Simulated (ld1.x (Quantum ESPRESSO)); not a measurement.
Scattering properties, TM potential for Po

* Element: polonium (Po)
* Generator: ld1.x (Quantum ESPRESSO) 7.5
* Type: norm-conserving Troullier–Martins (Kleinman–Bylander form)
* Functional: Wu–Cohen
* Relativity: fully relativistic
* Frozen core: [Xe] 4f14 5d10
* Valence charge: 6
* Reference configuration: 6s2 6p1 (charge +3)
* Partial waves: 6p (bound): rc 2.25 bohr; 6d channel at -0.1 Ry: rc 2.15 bohr; 6s (bound): rc 1.55 bohr
* Local potential: the s channel
* Core correction: Bessel-smoothed model core inside 1.50 bohr

Open shells are filled in proportion to 2j + 1 (rel_dist='average').

The phase is arctan(r·u′/u) with u = r·R(r), unwrapped; energies in Ry, scanned from -5 to 5 Ry. A pole is an energy at which the radial function vanishes at the test radius. The pseudo phase is shifted by a multiple of π to meet the all-electron one at the reference energy, and phase errors are pseudo minus all-electron; the curves can meet again beyond the range given. Levels narrower than the energy grid can be missing from the lists of poles.

```
channel  radius (bohr)  reference energy (Ry)  poles, all-electron  poles, pseudo  unbroken range about the reference energy with phases within 0.05 rad  phase error 1 Ry above the reference energy (rad)
      s           2.46                  -3.21                -1.98    -2.02, 3.12                                                             below -0.2                                             -0.004
   p1/2           2.46                  -2.41                -0.61          -0.64                                                              below 2.2                                             -0.002
   p3/2           2.46                  -2.14                 0.26           0.12                                                              below 1.9                                             -0.005
   d3/2           2.46                  -0.10          -4.61, 2.99           2.37                                                            -3.4 to 2.6                                             -0.017
   d5/2           2.46                  -0.10          -4.33, 3.23           2.41                                                            -2.6 to 2.1                                             -0.025
```

Phases in the p3/2 channel:

| E (Ry) | all-electron | pseudo |
| --- | --- | --- |
| -5.00 | 1.282 | 1.279 |
| -4.48 | 1.237 | 1.233 |
| -3.96 | 1.165 | 1.161 |
| -3.44 | 1.035 | 1.030 |
| -2.92 | 0.737 | 0.731 |
| -2.40 | -0.077 | -0.079 |
| -1.88 | -0.955 | -0.956 |
| -1.36 | -1.287 | -1.291 |
| -0.84 | -1.430 | -1.437 |
| -0.32 | -1.511 | -1.521 |
| 0.20 | -1.565 | -1.579 |
| 0.72 | -1.608 | -1.628 |
| 1.24 | -1.645 | -1.674 |
| 1.76 | -1.682 | -1.727 |
| 2.28 | -1.722 | -1.798 |
| 2.80 | -1.771 | -1.917 |
| 3.32 | -1.839 | -2.191 |
| 3.84 | -1.949 | -3.095 |
| 4.36 | -2.166 | -4.094 |
| 4.88 | -2.719 | -4.400 |

Timing: the calculation behind this took 2.1 s of wall time on one thread (processor not recorded).
